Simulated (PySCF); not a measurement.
Isomers of C3H9BO, one conformer each; single-point electronic energies without zero-point terms and without any empirical dispersion term.

All values: PBE0/pcSseg-1 (PySCF, non-relativistic), each on one gas-phase PBE0-D3(BJ)/def2-SVP geometry that isn't relaxed in the solvent. The solvent is an IEF-PCM continuum (cavity from Bondi-type radii × 1.2). The model holds no explicit solvent molecules, cavitation or dispersion.

```
     isomer  relative energy, gas (kcal/mol)  dipole (D)
`C(B(O)C)C`                              0.0        1.48
    `CCBOC`                             23.1        2.01
  `C(OB)CC`                             28.8        1.91
```

**Question.** How do the relative energies look in chloroform (ε = 4.711)?

**Answer.** 
| isomer | relative energy, solvent (kcal/mol) | E(solvent) − E(gas) (kcal/mol) | dipole in solvent (D) |
| --- | --- | --- | --- |
| `C(B(O)C)C` | 0.0 | -2.9 | 1.75 |
| `CCBOC` | 24.0 | -2.0 | 2.41 |
| `C(OB)CC` | 30.1 | -1.5 | 2.21 |

The order is unchanged. Conformers: `[CH3:1][CH2:2][B:3]([CH3:4])[OH:5]` with C1–C2–B3–C4 -70°, C2–B3–O5–H -179°; `[CH3:1][CH2:2][BH:3][O:4][CH3:5]` with C1–C2–B3–O4 180°, C2–B3–O4–C5 0°; `[BH2:1][O:2][CH2:3][CH2:4][CH3:5]` with H–B1–O2–C3 179° and -1°, B1–O2–C3–C4 -113°, O2–C3–C4–C5 -176°. `C(B(O)C)C` gains most from the continuum, while `CCBOC` has the largest gas-phase dipole. The gains span 1.4 kcal/mol, the gas-phase energies 28.8 kcal/mol.

Timing: 6 timed runs behind this (PBE0/pcSseg-1 NMR shielding; inputs of 14 atoms) took 7.4 to 19 s of wall time each (median 10 s), on one thread of various Arm Neoverse processors. The hosts were shared with other jobs.
